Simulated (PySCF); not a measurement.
## Vertical ionisation of several complexes

Computed with PySCF 2.14.0, PBE0, def2-SVP on the ligands and scalar-relativistic core potentials on the metal (def2; Stuttgart 1997 for actinides; CRENBL for Ra), no spin-orbit coupling, vacuum. One electron is taken off at the relaxed geometry; the lower of the one or two spin states computed is given. Charges are Mulliken's.

```csv
compound,state,point group,M–first ligand (Å),ionisation energy (eV),−ε(HOMO) (eV),state after,change of charge on M (e),spin on M after (e)
[Hg(H2CO)]2+,singlet,Cs,2.169,23.35,21.08,doublet,0.44,0.05
[Ra(H2O)2]2+,singlet,D2d,2.736,20.71,18.36,doublet,0.13,-0.01
[Bi(NH2)]2+,singlet,C2v,2.019,22.90,20.76,doublet,0.58,0.03
[Pb(OH)2]2+,singlet,C2,2.001,24.85,22.39,doublet,0.32,-0.11
```

Q: What follows for compound [PbCl2]2+, state singlet, point group D∞h, M–first ligand (Å) 2.326?

A: ionisation energy (eV): 23.87, −ε(HOMO) (eV): 21.55, state after: doublet, change of charge on M (e): 0.23, spin on M after (e): -0.08.

One start shape was tried for each compound. Distances are means of the shortest metal–ligand contacts. Open shells may have lower solutions than those found. Unstable modes were found for [Ra(H2O)2]2+.

Timing: 15 timed runs behind this (inputs of 3 to 7 atoms) took 0.5 to 25 s of wall time each (median 3 s), on 2 threads of various AMD EPYC and Arm Neoverse processors. The hosts were shared with other jobs.
